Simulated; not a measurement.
## CH6AlClSi: where a starting geometry ends

The starting geometry of this gas-phase singlet was optimised with GFN2-xTB; its bonds are those of `[SiH3][CH2][AlH][Cl]`.

| atom | x (Å) | y (Å) | z (Å) |
| --- | --- | --- | --- |
| C | 0.5907 | -1.4091 | -1.0842 |
| Al | -0.4350 | -1.3565 | 0.6156 |
| Cl | -1.9476 | -2.6067 | 1.1146 |
| Si | -0.4636 | -1.1419 | -2.6519 |
| H | 0.3919 | -1.1842 | -3.8444 |
| H | -1.4903 | -2.1822 | -2.7676 |
| H | -1.1131 | 0.1730 | -2.5736 |
| H | 1.1164 | -2.3664 | -1.1991 |
| H | 1.3693 | -0.6385 | -1.0491 |
| H | -0.1108 | -0.2801 | 1.6711 |

Predict what becomes of its bonds when it is optimised with PBE-D3(BJ)/def2-SVP.

It keeps its bonds, and is `[SiH3][CH2][AlH][Cl]`.

The energy falls by 0.20 eV over 19 steps:

```tsv
step	E − E(last) (eV)
1	0.201
3	0.010
5	0.007
7	0.005
9	0.004
11	0.002
13	0.001
15	0.000
17	0.000
19	0.000
```

Final geometry (Å):

```xyz
10

C     0.5640   -1.5104   -1.0789
Al   -0.4428   -1.3097    0.5804
Cl   -1.4667   -2.9999    1.3580
Si   -0.4187   -1.0525   -2.6293
H     0.4050   -1.1777   -3.8842
H    -1.6245   -1.9453   -2.7626
H    -0.9081    0.3701   -2.5319
H     0.9080   -2.5619   -1.1838
H     1.4609   -0.8535   -1.0370
H    -0.5693    0.0480    1.4008
```

Frequencies at the end are all real (lowest 25 cm⁻¹). Run with an electronic-structure code, 100 s on 2 threads of AMD EPYC (Zen 3), on a shared host.
